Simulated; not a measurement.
Species: the zinc ion Zn28+. Configuration: [He].

All-electron calculation, scalar-relativistic Kohn-Sham, r2SCAN, spin-polarised, spherical densities, finite nucleus; meta-GGA in the generalised Kohn-Sham scheme; Fermi nuclear charge, rms radius 3.9283 fm. Program: a radial shooting solver on a logarithmic mesh with Libxc functionals.

Energy parts (Ry):
part                       energy
total                 -1784.31757
kinetic                1827.95049
electron-nucleus      -3649.84937
Hartree                  75.42057
exchange-correlation    -37.83926

Orbitals (lengths in bohr, moments of r in powers of bohr; <r^-3> diverges for s and p1/2; r(max) is where P^2 peaks):
orbital  occ.  eigenvalue (Ry)   r(max)  <r^-3>     <r^2>
1s          2        -860.8373  0.03280       -  0.003333

The highest occupied level is 1s at -11712.3 eV. For comparison, the ionisation energy in NIST's Atomic Spectra Database is 11864.9 eV (theoretical). In exact Kohn-Sham theory the highest level is minus the ionisation energy, but local and semilocal functionals leave it too shallow, through self-interaction and a potential that decays too fast; potentials with the right tail come closer.

Time and hardware: the run behind this took 0.04 s of wall time on one thread (processor not recorded).
